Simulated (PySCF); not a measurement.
Isomers of C8H9N, mass 119.073 u with the commonest isotopes. Method: PBE0/def2-SVPD in PySCF (dipole) on a GFN2-xTB geometry, gas phase. One conformer each, none proved a minimum here; rigid rotors.

Question: Order these by rotational constant A, largest first.
A. `[H]/[N:1]=[CH:2]\[CH:3]1[CH:4]=[CH:5][CH:6]=[CH:7][CH:8]=[CH:9]1` with N1–C2–C3–C4 -123°, C2–C3–C4–C5 166°, C4–C5–C6–C7 34°, C6–C7–C8–C9 -34°, C2–C3–C9–C8 -167°
B. `[CH2:1]=[CH:2][CH2:3][c:4]1[cH:5][cH:6][cH:7][cH:8][n:9]1` with C1–C2–C3–C4 121°, C2–C3–C4–C5 -73° (3-(2-pyridyl)-1-propene)
C. `[CH3:1]/[N:2]=[CH:3]/[c:4]1[cH:5][cH:6][cH:7][cH:8][cH:9]1` with N2–C3–C4–C5 1°

Answer: C (5125 MHz), B (4142 MHz), A (3307 MHz).

Question: Order these by radius of gyration √(Σ m r²/M), smallest first.
A. `[CH3:1]/[N:2]=[CH:3]/[c:4]1[cH:5][cH:6][cH:7][cH:8][cH:9]1` with N2–C3–C4–C5 1°
B. `[CH2:1]=[CH:2][CH2:3][c:4]1[cH:5][cH:6][cH:7][cH:8][n:9]1` with C1–C2–C3–C4 121°, C2–C3–C4–C5 -73°
C. `[H]/[N:1]=[CH:2]\[CH:3]1[CH:4]=[CH:5][CH:6]=[CH:7][CH:8]=[CH:9]1` with N1–C2–C3–C4 -123°, C2–C3–C4–C5 166°, C4–C5–C6–C7 34°, C6–C7–C8–C9 -34°, C2–C3–C9–C8 -167°

Answer: C (2.115 Å), B (2.216 Å), A (2.328 Å).

Question: Order these by out-of-plane moment Σ m c² = (Ia + Ib − Ic)/2, largest first.
A. `[H]/[N:1]=[CH:2]\[CH:3]1[CH:4]=[CH:5][CH:6]=[CH:7][CH:8]=[CH:9]1` with N1–C2–C3–C4 -123°, C2–C3–C4–C5 166°, C4–C5–C6–C7 34°, C6–C7–C8–C9 -34°, C2–C3–C9–C8 -167°
B. `[CH3:1]/[N:2]=[CH:3]/[c:4]1[cH:5][cH:6][cH:7][cH:8][cH:9]1` with N2–C3–C4–C5 1°
C. `[CH2:1]=[CH:2][CH2:3][c:4]1[cH:5][cH:6][cH:7][cH:8][n:9]1` with C1–C2–C3–C4 121°, C2–C3–C4–C5 -73° (3-(2-pyridyl)-1-propene)

Answer: A (35.66 u·Å²), C (23.06 u·Å²), B (1.57 u·Å²).

```tsv
SMILES	point group	Ia (u·Å²)	Ib (u·Å²)	Ic (u·Å²)	κ	μa (D)	μb (D)	μc (D)
[H]/N=C\C1C=CC=CC=C1	Cs	152.83	415.25	496.76	-0.83	2.42	0.00	0.20
C=CCc1ccccn1	C1	122.03	485.92	561.83	-0.91	0.59	1.79	0.07
C/N=C/c1ccccc1	–	98.61	548.20	643.67	-0.94	0.18	1.09	0.02
```

Time and hardware: 3 timed runs behind this (TDDFT PBE0/def2-SVPD; inputs of 18 atoms) took 42 to 64 s of wall time each, on one thread of various Arm Neoverse and Intel Xeon processors. The hosts were shared, so the times are rough.
